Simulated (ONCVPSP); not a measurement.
# Pseudopotential generation for neodymium: ONCV, PBE, scalar-relativistic.

```json
{
  "Element": "Nd (Z = 60)",
  "Generator": "ONCVPSP 4.0.1",
  "Type": "optimised norm-conserving Vanderbilt (ONCV)",
  "Functional": "PBE",
  "Relativity": "scalar-relativistic",
  "Frozen core": "[Kr] 4d10",
  "Valence charge": "14",
  "Reference configuration": "4f4 5s2 5p6 5d0.5 6s1.5",
  "Partial waves": "5s+6s: rc 2.20 bohr, ncon 4, nbas 8, qcut 7.1 1/bohr, 2 projectors; 5p: rc 1.75 bohr, ncon 3, nbas 7, qcut 3.8 1/bohr, 2 projectors, debl 3.1 Ha; 5d: rc 2.75 bohr, ncon 4, nbas 9, qcut 4 1/bohr, 2 projectors, debl 0.7 Ha; 4f: rc 0.80 bohr, ncon 4, nbas 9, qcut 15.2 1/bohr, 2 projectors, debl 3.6 Ha",
  "Local potential": "polynomial inside 0.55 bohr (lpopt 5, dvloc0 0 Ha)",
  "Core correction": "Teter function, fcfact 5.25, rcfact 1.45"
}
```

All-electron outer shells of the reference configuration (PBE, scalar-relativistic, ld1.x):

| shell | level (eV) | outermost node (bohr) | outermost maximum (bohr) |
| --- | --- | --- | --- |
| 4d | -116.08 | 0.29 | 0.62 |
| 5s | -39.81 | 0.72 | 1.32 |
| 5p | -21.48 | 0.77 | 1.50 |
| 6s | -3.27 | 1.78 | 3.83 |
| 5d | -1.56 | 0.88 | 2.27 |
| 4f | -1.15 | – | 0.67 |

(1) Is a potential produced?

## Answers

(1) No. ONCVPSP 4.0.1 stopped with "sratom123: lschfb convergence ERROR n,l,iter= 4 3 4": the all-electron bound-state solver failed for one shell.

Time and hardware: the ONCVPSP run behind this lasted 0.06 s of wall time on one thread (processor not recorded).
